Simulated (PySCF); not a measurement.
From one molecule to another.

First species: C7H10F3N.
SMILES: `C=NC(C)(C)CC(F)=C(F)F`

Second species: C7H5F5.
Bonds: F1–C2, C2–F3, C2–F4, C2–C5, C5–F6, C5–F7, C5–C8, C8–C9 (double), C9–C10, C10–C11, C11–C12 (double), C8–C12. Hydrogens: H13 on C9; H14, H15 on C10; H16 on C11; H17 on C12.

Levels: PBE0/pcSseg-1 for dipole moment, HOMO energy, LUMO energy and HOMO–LUMO gap; GFN2-xTB for rotational constant A and rotational constant C. Geometries: GFN2-xTB. Each species is one conformer at its optimised geometry, gas phase, non-relativistic unless stated. Electronic properties by PySCF.

Dipoles, sizes and rotational constants follow the conformer. The torsions of the flexible species, by atom-mapped SMILES:
- `[CH2:1]=[N:2][C:3]([CH3:4])([CH3:5])[CH2:6][C:7]([F:8])=[C:9]([F:10])[F:11]`: C1–N2–C3–C4 -6°, N2–C3–C6–C7 -69°, C3–C6–C7–F8 -89°
- `[F:1][C:2]([F:3])([F:4])[C:5]([F:6])([F:7])[C:8]1=[CH:9][CH2:10][CH:11]=[CH:12]1`: F1–C2–C5–F6 173°, C2–C5–C8–C9 -106°

| property | column X | column Y |
| --- | --- | --- |
| dipole moment | 1.98 D | 3.37 D |
| HOMO energy | -7.13 eV | -7.09 eV |
| LUMO energy | -0.31 eV | -1.26 eV |
| HOMO–LUMO gap | 6.82 eV | 5.83 eV |
| rotational constant A | 1.624 GHz | 1.643 GHz |
| rotational constant C | 0.683 GHz | 0.664 GHz |

(1) Which column belongs to which species?

(2) How does each property change from the first species to the second?

Answers

(1) Column X is the first species and column Y the second. The first has 21 atoms and 86 electrons, the second 17 and 92.

(2) dipole moment +1.39 D; HOMO energy +0.04 eV; LUMO energy -0.95 eV; HOMO–LUMO gap -0.99 eV; rotational constant A +0.019 GHz; rotational constant C -0.019 GHz.

On the first: The dipole equals about 6.6 × 10⁻³⁰ C·m (1 D = 3.33564 × 10⁻³⁰ C·m).

On the second: The dipole equals about 11.2 × 10⁻³⁰ C·m (1 D = 3.33564 × 10⁻³⁰ C·m).

Cost: of two timed runs behind this (PBE0/pcSseg-1 NMR shielding; inputs of 17 to 21 atoms), the shorter took 44 s of wall time and the longer 54 s, on one thread of Arm Neoverse V2 (where recorded). Some hosts were shared with other jobs.
